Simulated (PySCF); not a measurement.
`C#Cc1ccc[cH+]cc1`, [C9H7]+, charge +1

Geometry:
```tsv
atom	x (Å)	y (Å)	z (Å)
C1	3.680	0.090	0.048
C2	2.467	0.052	0.032
C3	1.049	0.007	0.013
C4	0.456	-1.186	-0.462
C5	-0.888	-1.509	-0.591
C6	-2.021	-0.742	-0.285
C7	-2.072	0.548	0.229
C8	-1.001	1.389	0.563
C9	0.365	1.158	0.471
H10	4.758	0.124	0.063
H11	1.165	-1.960	-0.769
H12	-1.089	-2.508	-0.989
H13	-2.985	-1.222	-0.476
H14	-3.071	0.962	0.394
H15	-1.280	2.373	0.954
H16	1.011	1.978	0.796
```

Total charge +1.

Level of theory: TDDFT CAM-B3LYP/aug-cc-pVDZ excited states, vertical, gas phase in PySCF. Geometry: PBE0-D3(BJ)/def2-SVP.

How strongly do the lowest singlets absorb one photon, and two photons of half the energy?

δ for parallel linear polarisation; σ at the peak of a Lorentzian of half width 0.1 eV, single beam; Ω is circular over linear.
| state | E (eV) | f | photon λ (nm) | δ (au) | σ (GM) | Ω | main |
| --- | --- | --- | --- | --- | --- | --- | --- |
| S1 | 3.91 | 0.000 | 634 | <0.1 | 0.00 | – | HOMO−1→LUMO 0.95 |
| S2 | 4.06 | 0.280 | 611 | 583 | 3.52 | 0.72 | HOMO→LUMO 0.89 |
| S3 | 4.20 | 0.016 | 591 | 51.8 | 0.33 | 1.50 | HOMO→LUMO+1 0.88, HOMO−2→LUMO 0.11 |
| S4 | 4.88 | 0.000 | 508 | <0.1 | 0.00 | – | HOMO−1→LUMO+1 0.99 |
| S5 | 5.37 | 0.122 | 462 | 5.02 | 0.05 | 1.50 | HOMO−2→LUMO 0.72, HOMO−3→LUMO+1 0.16 |
| S6 | 5.49 | 0.281 | 452 | 548 | 6.05 | 0.68 | HOMO−2→LUMO+1 0.62, HOMO−3→LUMO 0.27 |

Timing: the PySCF run behind this (16 atoms in its input) took 72 s of wall time on one thread of Intel Xeon Platinum 8375C. The host was shared with other jobs, which can slow a run.
